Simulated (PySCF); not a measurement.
B2(mu-H)2(H)4 (B₂H₆), SMILES B.B (of the two monomers; the molecule is their bridged dimer), neutral, multiplicity 1. Geometry optimised at B3LYP-D3(BJ)/def2-TZVP. The isomer is the one that the SMILES or the coordinates give; other isomers of the formula were not compared.

TDDFT-M06-2X/def2-TZVPD (PySCF 2.14.0) puts the lowest singlet excitations at 6.75, 7.79, 8.40, 8.48, 9.24, 9.50 eV.

Task: What are the lowest excitation roots from ADC(2)/aug-cc-pVDZ in PySCF? (An estimate is asked for; the answer gives what the named calculation found.)

Result: 7.39, 9.06, 9.09, 9.80, 9.85, 9.88 eV. S1 differs by 0.64 eV (second minus first; roots are paired by order, and the bases may differ).
